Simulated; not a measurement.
Molecule: methyl-bis(methylsulfanyl)borane, C$_{3}$H$_{9}$BS$_{2}$ (charge 0, singlet). SMILES: CSB(C)SC

Atoms: C1, S2, B3, C4, S5, C6, H7, H8, H9, H10, H11, H12, H13, H14, H15. Bonds: C1-S2, C1-H7, C1-H8, C1-H9, S2-B3, B3-C4, B3-S5, C4-H10, C4-H11, C4-H12, S5-C6, C6-H13, C6-H14, C6-H15.

Optimised bond lengths (Å) and angles (degrees) at several levels: SVWN5/def2-TZVP with the program; PBE/def2-TZVP with the program; B3LYP-D3(BJ)/def2-TZVP with the program. All values are for the conformer in which both S-methyl groups lie roughly anti to the B3-C4 bond and so face each other; it need not be the lowest conformer.

```tsv
coordinate	SVWN5/def2-TZVP	PBE/def2-TZVP	B3LYP-D3(BJ)/def2-TZVP
C1-S2	1.798	1.825	?
C1-H7	1.098	1.095	?
C1-H9	1.100	1.097	?
S2-B3	1.779	1.801	?
B3-C4	1.566	1.588	?
B3-S5	1.779	1.801	?
C4-H10	1.102	1.100	?
C4-H11	1.104	1.103	?
S2-C1-H7	111.9	111.6	?
S2-C1-H9	106.0	105.5	?
H7-C1-H8	110.2	110.5	110.5
H7-C1-H9	108.4	108.7	?
C1-S2-B3	111.4	112.2	?
```

**Question.** Some entries are withheld; supply them.

**Answer.** 
- C1-S2, B3LYP-D3(BJ)/def2-TZVP: 1.822
- C1-H7, B3LYP-D3(BJ)/def2-TZVP: 1.086
- C1-H9, B3LYP-D3(BJ)/def2-TZVP: 1.088
- S2-B3, B3LYP-D3(BJ)/def2-TZVP: 1.797
- B3-C4, B3LYP-D3(BJ)/def2-TZVP: 1.582
- B3-S5, B3LYP-D3(BJ)/def2-TZVP: 1.797
- C4-H10, B3LYP-D3(BJ)/def2-TZVP: 1.092
- C4-H11, B3LYP-D3(BJ)/def2-TZVP: 1.095
- S2-C1-H7, B3LYP-D3(BJ)/def2-TZVP: 111.5
- S2-C1-H9, B3LYP-D3(BJ)/def2-TZVP: 105.6
- H7-C1-H9, B3LYP-D3(BJ)/def2-TZVP: 108.8
- C1-S2-B3, B3LYP-D3(BJ)/def2-TZVP: 111.9
